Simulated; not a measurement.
Species: U IV. Configuration: [Xe] 4f14 5d10 5f3 6s1 6p6 7s1 (not the ground configuration).

All-electron calculation, scalar-relativistic Kohn-Sham, r2SCAN, spin-polarised, spherical densities, finite nucleus; open shells are filled with parallel spins first (spin-orbit coupling, left out, can overturn this in heavy ions); meta-GGA in the generalised Kohn-Sham scheme; Fermi nuclear charge, rms radius 5.8571 fm. Program: a radial shooting solver on a logarithmic mesh with Libxc functionals.

Energy parts (eV):
| part | energy |
|---|---|
| total | -760874.13 |
| kinetic | 893626.89 |
| electron-nucleus | -1922378.42 |
| Hartree | 280700.01 |
| exchange-correlation | -12822.60 |

Orbitals (lengths in bohr, moments of r in powers of bohr):
orbital  occ.  eigenvalue (eV)      <r^2>
1s up       1        -116080.1  0.0002620
1s down     1        -116080.0  0.0002620
2s up       1        -21765.42   0.003912
2s down     1        -21765.39   0.003912
2p up       3        -18096.98   0.003497
2p down     3        -18096.94   0.003497
3s up       1        -5532.209    0.02502
3s down     1        -5531.747    0.02502
3p up       3        -4509.968    0.02684
3p down     3        -4509.489    0.02683
3d up       5        -3618.115    0.02238
3d down     5        -3617.741    0.02238
4s up       1        -1439.958     0.1156
4s down     1        -1439.620     0.1156
4p up       3        -1104.735     0.1347
4p down     3        -1104.452     0.1347
4d up       5        -764.7390     0.1473
4d down     5        -764.4107     0.1473
4f up       7        -405.0163     0.1474
4f down     7        -404.5131     0.1473
5s up       1        -343.7356     0.5011
5s down     1        -342.2782     0.4987
5p up       3        -240.6798     0.6361
5p down     3        -238.6890     0.6308
5d up       5        -130.6079     0.8874
5d down     5        -127.8230     0.8761
6s up       1         -77.7622      2.341
6s down     0         -73.9176      2.419
6p up       3         -51.3285      3.381
6p down     3         -48.5827      3.484
5f up       3         -31.7251      2.163
5f down     0         -28.2696      2.211
6d up       0         -25.4381      6.662
7s up       1         -24.2635      11.23
6d down     0         -23.1645      6.575
7p up       0         -17.5364      15.55

The highest occupied level is 7s up at -24.263 eV. The configuration is held as typed, so some empty levels lie below it. Spin moment in Bohr magnetons: 5. The density falls to 0.001 e/bohr^3 at r = 4.22 bohr.

The calculation behind this needed 0.23 s of wall time on one thread (processor not recorded).
